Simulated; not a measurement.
A set of 12 reactions (group exchange), with CCSD(T)/CBS values in kJ/mol:

```
                                                                     reaction     ΔE
                    `CNB(C)C` + `N[C](=S)[ZnH]` → `C[B](C)[ZnH]` + `CNC(N)=S`  175.6
            `CB/C=C/[SiH3]` + `C=CC(=O)Cl` → `B/C=C/[SiH3]` + `C=C(C)C(=O)Cl`   36.7
                 `CN[SiH2]O` + `[SiH3][GaH2]` → `O[SiH2][GaH][SiH3]` + CH₃NH₂   57.6
                      `[SiH3]CC(Cl)Cl` + `CSCO` → `CSC(O)[SiH3]` + `CC(Cl)Cl`   17.7
                                `BB[SiH2]F` + `BCBF` → `BCB(B)F` + `B[SiH2]F`   41.6
        `[SiH3][CH2][SnH2][Cl]` + `C=C=C` → `C=C=C[SiH3]` + `[CH3][SnH2][Cl]`   -7.8
                      `C[C](=N)[AlH2]` + `OBCCl` → `O[B]([AlH2])CCl` + `CC=N`   19.1
 `[NH2][AlH][C](=O)O[SiH3]` + `N=C=CO` → `O=[C]([AlH2])O[SiH3]` + `N=C=C(N)O`  168.1
                      `O[SiH](O)S[SiH](O)F` + HI → `O[SiH2]S[SiH](O)O` + `FI`  314.0
      `F[SiH2][SiH](F)F` + `C=CC1(C)CO1` → `C=C[SiH2][SiH](F)F` + `CC1(F)CO1`  143.2
`F[SiH](Cl)[O][GeH3]` + `FC(Cl)(Br)I` → `Cl[SiH](Cl)[O][GeH3]` + `FC(F)(Br)I`   35.7
`F[SiH2]N([SiH3])[SiH3]` + `C1C[AsH]1` → `[SiH3]C1C[AsH]1` + `F[SiH2]N[SiH3]`   45.2
```

Gas-phase electronic energies from the program, PBE0-D4/def2-TZVP geometries. CBS: MP2 limit from def2 TZ/QZ plus the TZ coupled-cluster correction, frozen cores. This one scheme is used for every species. Double bonds are as drawn, so ΔE can hold a change between cis and trans. DFT in def2-TZVPP. B3LYP here is the variant with VWN-RPA as its local correlation; programs differ in this. def2 core potentials past Kr. For As, Br, Ga, Ge, I, Sn outer-core shells are correlated without core-valence functions, which leaves a few kJ/mol of doubt a bond. Scalar relativity is left out up to krypton. One conformer a species, not always the lowest. Close contacts that the SMILES don't draw, and that count in the energies: Zn···S 2.57 Å in `N[C](=S)[ZnH]`; Cl···Al 2.60 Å in `O[B]([AlH2])CCl`.

Task: Give the mean, mean absolute and largest difference (level minus CCSD(T)/CBS, kJ/mol) for: PBE0-D4, B3LYP-D4, ωB97M-V, B2PLYP, PBE0, B3LYP, HF/def2-TZVPP, SCS-MP2/def2-TZVPP, CCSD/def2-TZVPP, CCSD(T)/def2-TZVPP, HF/def2-QZVPP, MP2/def2-QZVPP, SCS-MP2/def2-QZVPP, CCSD/CBS(def2). (An estimate is asked.)

Result: Computed: 
| level | mean | mean absolute | largest |
| --- | --- | --- | --- |
| PBE0-D4 | -6.5 | 8.5 | -18.1 |
| B3LYP-D4 | -3.5 | 5.6 | -12.9 |
| ωB97M-V | -2.3 | 4.8 | -13.4 |
| B2PLYP | -0.8 | 3.2 | -6.3 |
| PBE0 | -6.8 | 9.1 | -19.1 |
| B3LYP | -4.0 | 6.7 | -12.8 |
| HF/def2-TZVPP | -0.5 | 8.9 | 18.5 |
| SCS-MP2/def2-TZVPP | 1.8 | 3.8 | 10.4 |
| CCSD/def2-TZVPP | 0.2 | 3.2 | 12.9 |
| CCSD(T)/def2-TZVPP | -0.1 | 2.7 | 9.6 |
| HF/def2-QZVPP | -0.2 | 8.1 | 17.1 |
| MP2/def2-QZVPP | 3.8 | 4.7 | 15.7 |
| SCS-MP2/def2-QZVPP | 2.0 | 3.9 | 9.0 |
| CCSD/CBS(def2) | 0.3 | 1.4 | -3.6 |

The largest T1 diagnostic in the set is 0.019, for `N[C](=S)[ZnH]` (customary mark 0.02).

CCSD(T)/CBS is a level of theory with its own doubt, and the functionals carry their triple-zeta basis error, so these figures describe this set and don't rank the functionals.

Wall-clock times of runs on species here (2 to 15 atoms): PBE0-D4/def2-TZVPP single point (48 runs), 0.35 to 7 s each on 2 to 4 threads, plus one NVIDIA H100 GPU for 3 of the runs; B97M-V/def2-TZVPP single point (34 runs), 0.9 to 14 s each on 2 to 4 threads; wB97M-V/def2-TZVPP single point (48 runs), 1.2 to 26 s each on 2 to 4 threads, plus one NVIDIA H100 GPU for 3 of the runs; MP2/def2-QZVPP single point (42 runs), 4.5 to 55 s each on 2 to 4 threads, plus one NVIDIA H100 GPU for 3 of the runs; PBE0-D4/def2-TZVP relaxation (48 runs), 2 s to 3.7 min each on 2 to 4 threads, plus one NVIDIA H100 GPU for 4 of the runs; PBE0-D4/def2-TZVP vibrational analysis (34 runs), 3.6 s to 3.6 min each on 2 to 4 threads, plus one NVIDIA H100 GPU for one of the runs. They ran on various AMD EPYC, Arm Neoverse and Intel Xeon processors (where recorded). Some hosts and some GPUs were shared, and the program was a development build.
